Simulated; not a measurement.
Neutral lanthanum, 57 electrons, occupied as [Xe] 5d1 6s2.

All-electron calculation, scalar-relativistic Kohn-Sham, PBEsol, spin-polarised, spherical densities, point nucleus; open shells are filled with parallel spins first (spin-orbit coupling, left out, can overturn this in heavy ions). Program: a radial shooting solver on a logarithmic mesh with Libxc functionals.

Energy parts (hartree):
total: -8490.0091
kinetic: 8980.1870
electron-nucleus: -20550.0299
Hartree: 3279.6249
exchange-correlation: -199.7910

Orbitals (lengths in bohr, moments of r in powers of bohr; r(90%) holds 90 % of the orbital's charge):
orbital  occ.  eigenvalue (hartree)      <r^4>      <r^2>  r(90%)
1s down     1             -1423.470  1.920e-06  0.0008542  0.0452
1s up       1             -1423.470  1.920e-06  0.0008542  0.0452
2s up       1             -226.6131  0.0003189    0.01363   0.166
2s down     1             -226.6121  0.0003189    0.01363   0.166
2p up       3             -203.1301  0.0002327    0.01085   0.153
2p down     3             -203.1294  0.0002327    0.01085   0.153
3s up       1             -48.46130    0.01310    0.09302   0.419
3s down     1             -48.46080    0.01310    0.09302   0.419
3p up       3             -40.96383    0.01369    0.09304   0.424
3p down     3             -40.96329    0.01369    0.09304   0.424
3d up       5             -30.18618    0.01147    0.07975   0.407
3d down     5             -30.18538    0.01147    0.07975   0.407
4s up       1              -9.77923     0.3394     0.4830   0.940
4s down     1              -9.77776     0.3395     0.4830   0.940
4p up       3              -7.34062     0.4468     0.5464    1.01
4p down     3              -7.33928     0.4468     0.5465    1.01
4d up       5              -3.81295     0.7627     0.6839    1.15
4d down     5              -3.81156     0.7615     0.6837    1.15
5s up       1              -1.43531      10.95      2.728    2.24
5s down     1              -1.42491      10.80      2.711    2.23
5p up       3              -0.82917      21.12      3.703    2.64
5p down     3              -0.81473      20.79      3.673    2.63
6s up       1              -0.14150      702.4      21.38    6.35
6s down     1              -0.12942      786.8      22.52    6.53
5d up       1              -0.12215      219.7      10.60    4.72
5d down     0              -0.10380      255.6      11.20    4.89

The highest occupied level is 5d up at -3.324 eV. The density falls to 0.001 e/bohr^3 at r = 5.48 bohr.

Run time: the run behind this needed 0.24 s of wall time on one thread (processor not recorded).
